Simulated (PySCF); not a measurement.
This PySCF input asks for the NMR shieldings of SMILES [CH3][Ge@H]1[CH]=C(C(N)=O)[CH2]1, C₅H₉GeNO; the geometry comes from GFN2-xTB.

```python
import basis_set_exchange as bse
import numpy as np
from pyscf import gto, dft
from pyscf.prop import nmr

atoms = """
C     2.943101    0.822712    0.222296
Ge    1.541795   -0.398949   -0.469675
C     0.276206   -1.191298    0.808532
C    -0.768587   -0.499394    0.329087
C    -2.152667   -0.566628    0.848470
N    -3.041091    0.231654    0.201000
O    -2.482291   -1.271347    1.781329
C    -0.296849    0.357983   -0.821601
H     2.517230    1.468753    0.984537
H     3.755277    0.252975    0.663947
H     3.346059    1.437531   -0.576993
H     2.103090   -1.315740   -1.548678
H     0.232602   -1.882845    1.633090
H    -4.001383    0.228902    0.500281
H    -2.774119    0.806685   -0.576711
H    -0.776955    0.105524   -1.766963
H    -0.428419    1.425511   -0.642018
"""
names = dict.fromkeys(["C", "Ge", "N", "O", "H"], "pcSseg-1")
basis = {el: gto.basis.parse(bse.get_basis(n, elements=[el], fmt="nwchem")) for el, n in names.items()}
mol = gto.M(atom=atoms, basis=basis, charge=0, verbose=0)
mf = dft.RKS(mol, xc="PBE0")
mf.grids.level = 2
mf.grids.alignment = dft.numint.BLKSIZE   # the property module wants whole blocks of grid points
mf.conv_tol = 1e-9
mf.kernel()

calc = nmr.RKS(mf)   # GIAO
C = mf.mo_coeff
Co = C[:, mf.mo_occ > 0]
resp = mf.gen_response(singlet=True, hermi=2)
def vind(x):   # induced exchange potential for any number of trial vectors
    d = np.einsum("pi,xij,qj->xpq", C, 2 * x.reshape(-1, C.shape[1], Co.shape[1]), Co, optimize=True)
    return np.einsum("xpq,pi,qj->xij", resp(d - d.transpose(0, 2, 1)), C, Co, optimize=True).ravel()
mo1, _ = nmr.rhf.solve_mo1(calc, with_cphf=vind)
sigma = calc.kernel(mo1)
for i, s in enumerate(sigma):   # ppm
    w = np.linalg.eigvalsh((s + s.T) / 2)
    print("%2d %-2s iso %8.1f  s11 %8.1f  s22 %8.1f  s33 %8.1f" % (i, mol.atom_pure_symbol(i), w.mean(), *w))
```

Q: What does it print?

A: 
```
 0 C  iso    186.9  s11    182.9  s22    183.7  s33    194.1
 1 Ge iso   1411.3  s11   1297.8  s22   1416.8  s33   1519.3
 2 C  iso     27.6  s11    -73.7  s22      6.5  s33    150.1
 3 C  iso     28.4  s11    -83.1  s22     44.7  s33    123.5
 4 C  iso     23.2  s11    -67.5  s22     42.6  s33     94.5
 5 N  iso    155.4  s11     64.6  s22    166.9  s33    234.8
 6 O  iso    -65.5  s11   -345.5  s22   -202.0  s33    350.9
 7 C  iso    162.1  s11    147.8  s22    156.4  s33    182.0
 8 H  iso     31.1  s11     25.8  s22     29.0  s33     38.3
 9 H  iso     31.0  s11     25.9  s22     27.8  s33     39.2
10 H  iso     31.1  s11     26.2  s22     27.9  s33     39.1
11 H  iso     26.3  s11     19.8  s22     21.7  s33     37.3
12 H  iso     24.2  s11     23.0  s22     23.9  s33     25.6
13 H  iso     27.2  s11     23.2  s22     23.3  s33     35.0
14 H  iso     26.3  s11     20.1  s22     28.0  s33     30.8
15 H  iso     29.6  s11     25.6  s22     28.3  s33     34.8
16 H  iso     29.7  s11     25.6  s22     29.1  s33     34.4
```

These numbers come from an equivalent density-fitted implementation of the same equations, which agrees with the script to about 0.01 ppm for H and up to a few tenths of a ppm for heavy atoms, so last digits may differ.

Relativistic effects, spin–orbit coupling among them, are left out; they matter for Ge and for the light atoms bonded to it.

Size and cost of the density-fitted run: 205 basis functions, 53 s wall time on 1 thread of an Arm Neoverse V1, shared host; peak memory 0.89 GiB.
